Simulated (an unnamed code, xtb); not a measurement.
One start, two levels: hexafluorodisilane (intended: SMILES F[Si](F)(F)[Si](F)(F)F), every atom displaced at random, sigma 0.20 A.

```xyz
8

F     -0.4553     0.8836    -2.3239
Si     0.1048     0.8583    -0.6367
F     -0.7923     2.0583    -0.3965
F      1.3964     1.6380    -0.5849
Si    -0.0595    -1.0236     0.6106
F     -1.5227    -1.9343     0.7460
F      1.0074    -1.6408     0.2896
F      0.3211    -0.8396     2.2958
```
Charge 0, spin multiplicity 1.

With GFN2-xTB in xtb the first stationary point (very flat minimum (lowest mode 13 cm⁻¹; its symmetry is not resolved)) lies 138.8 kcal/mol below the start; the intended bonds are there; point group D3.

**Question.** What does PBE0/def2-TZVP, restricted as run in the unnamed code give from the same start?

**Answer.** The same connectivity: the first stationary point (minimum) lies 134.2 kcal/mol below the start; the intended bonds are there; point group D3d.
Distances (Å): F1–Si2 1.574, Si2–F3 1.574, Si2–F4 1.574, Si2–Si5 2.332, Si5–F6 1.574, Si5–F7 1.574, Si5–F8 1.574; angles (°): F1–Si2–F3 108.3, F1–Si2–F4 108.3, F1–Si2–Si5 110.7, F3–Si2–F4 108.3, F3–Si2–Si5 110.7, F4–Si2–Si5 110.6, Si2–Si5–F6 110.7, Si2–Si5–F7 110.6, Si2–Si5–F8 110.6, F6–Si5–F7 108.3, F6–Si5–F8 108.3, F7–Si5–F8 108.3.  Bonds are judged by distance (1.2 times the sum of covalent radii, 1.32 for bridging hydrogen, 1.5 where pieces are held stiffly; atoms across a flat four-ring of two O, N, S or halogen bridges, and doubly bridged s-block atoms, are not joined).
